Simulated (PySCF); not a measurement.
Ga2(mu-Cl)2(H)4 (Cl2Ga2H4), SMILES [Cl][GaH2].[Cl][GaH2] (of the two monomers; the molecule is their bridged dimer), neutral, multiplicity 1.

Coordinates come from a B3LYP-D3(BJ)/def2-SVP optimisation. The isomer is the one that the SMILES or the coordinates give; other isomers of the formula were not compared.

Two levels are set side by side: PBE/def2-TZVP (PySCF) and r2SCAN/def2-TZVP (PySCF). Same geometry, gas phase. Differences are taken from unrounded values.

| quantity | r2SCAN | PBE | PBE minus r2SCAN |
|---|---|---|---|
| orbital gap (eV) | 6.06 | 5.37 | -0.69 |
| highest occupied level (eV) | -7.53 | -7.18 | 0.35 |
| lowest empty level (eV) | -1.47 | -1.81 | -0.34 |
| mean polarisability (bohr³) | 82.8 | 85.3 | 2.5 |

Rough cost on one machine, each run with all the roots and properties that it gave: r2SCAN against PBE about 3 times.
